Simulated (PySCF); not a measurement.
Choosing a molecule for a target property.

All species are isolated and taken at one optimised geometry, non-relativistic unless stated. Electronic properties by PySCF.

The conformers computed, where there is a choice (atom-mapped SMILES and torsion angles):
- `[CH3:1][CH2:2][O:3][BH:4][c:5]1[cH:6][cH:7][cH:8][cH:9][cH:10]1`: C1–C2–O3–B4 -107°, C2–O3–B4–C5 177°, O3–B4–C5–C6 180°
- `[CH3:1][CH2:2][C@H:3]([CH3:4])[F:5]`: C1–C2–C3–C4 179°
- `[CH3:1][NH:2][GeH2:3][O:4][SiH3:5]`: C1–N2–Ge3–O4 -74°, N2–Ge3–O4–Si5 -9°
- `[CH3:1][S:2][BH:3][CH:4]1[CH2:5][CH2:6][CH2:7]1`: C1–S2–B3–C4 3°, S2–B3–C4–C5 -174°

Problem. Wanted: static isotropic polarisability between 90 au and 110 au (CAM-B3LYP/def2-SVPD) and lowest singlet excitation below 5.6 eV (TDDFT CAM-B3LYP/def2-SVPD), at PBE0-D3(BJ)/def2-SVP geometries. Which candidate meets both?
A. `[H][Ge]([H])([N](C)C)[N](C)C`
B. `[CH3][Al]1([CH3])[O]c2cccccc2=[O]->1`
C. `CC[C@H](C)F`
D. `CCOBc1ccccc1`
E. `C1(BSC)CCC1`
F. `C[NH][GeH2][O][SiH3]`

Solution. A. Computed values:
```
                             species  static isotropic polarisability  lowest singlet excitation
                         CC[C@H](C)F                          52.2 au                    8.89 eV
                C[NH][GeH2][O][SiH3]                          80.1 au                    6.09 eV
                         C1(BSC)CCC1                          93.5 au                    5.82 eV
        [H][Ge]([H])([N](C)C)[N](C)C                          97.7 au                    5.33 eV
                        CCOBc1ccccc1                         113.6 au                    5.11 eV
[CH3][Al]1([CH3])[O]c2cccccc2=[O]->1                         145.8 au                    3.72 eV
```

Problem. Wanted: lowest triplet excitation (Tamm–Dancoff) between 5 eV and 7 eV (TDA CAM-B3LYP/def2-SVPD) and smallest rotational constant above 0.8 GHz (PBE0-D3(BJ)/def2-SVP), at PBE0-D3(BJ)/def2-SVP geometries. Which candidate meets both?
A. `B(c1ccccc1)OCC`
B. `CSBC1CCC1`
C. `CC[C@H](C)F`
D. `C[NH][GeH2][O][SiH3]`

Solution. D. Computed values:
```
             species  lowest triplet excitation (Tamm–Dancoff)  smallest rotational constant
      B(c1ccccc1)OCC                                   3.82 eV                     0.538 GHz
           CSBC1CCC1                                   4.65 eV                     0.993 GHz
C[NH][GeH2][O][SiH3]                                   5.77 eV                     1.217 GHz
         CC[C@H](C)F                                   8.61 eV                     2.702 GHz
```

Problem. Wanted: HOMO–LUMO gap between 8.7 eV and 9.2 eV (CAM-B3LYP/def2-SVPD) and electronic spatial extent ⟨r²⟩ about the centre of nuclear charge above 800 bohr² (CAM-B3LYP/def2-SVPD), at PBE0-D3(BJ)/def2-SVP geometries. Which candidate meets both?
A. `CSBC1CCC1`
B. `CC[C@H](C)F`
C. `B(c1ccccc1)OCC`
D. `C[NH][GeH2][O][SiH3]`

Solution. A. Computed values:
```csv
species,HOMO–LUMO gap,electronic spatial extent ⟨r²⟩ about the centre of nuclear charge
B(c1ccccc1)OCC,8.32 eV,2110 bohr²
CSBC1CCC1,9.04 eV,1226 bohr²
C[NH][GeH2][O][SiH3],9.33 eV,998 bohr²
CC[C@H](C)F,11.90 eV,506 bohr²
```

Wall time of the runs: TDDFT CAM-B3LYP/def2-SVPD (6 runs, 14 to 23 atoms), 58 s to 8.9 min each on 1 to 2 threads; PBE0-D3(BJ)/def2-SVP geometry optimisation (4 runs, 14 to 21 atoms), 19 s to 6.3 min each on one thread. They ran on various AMD EPYC, Arm Neoverse and Intel Xeon processors (where recorded). Each time covers all that its run computed. Some hosts were shared, so the times are rough.
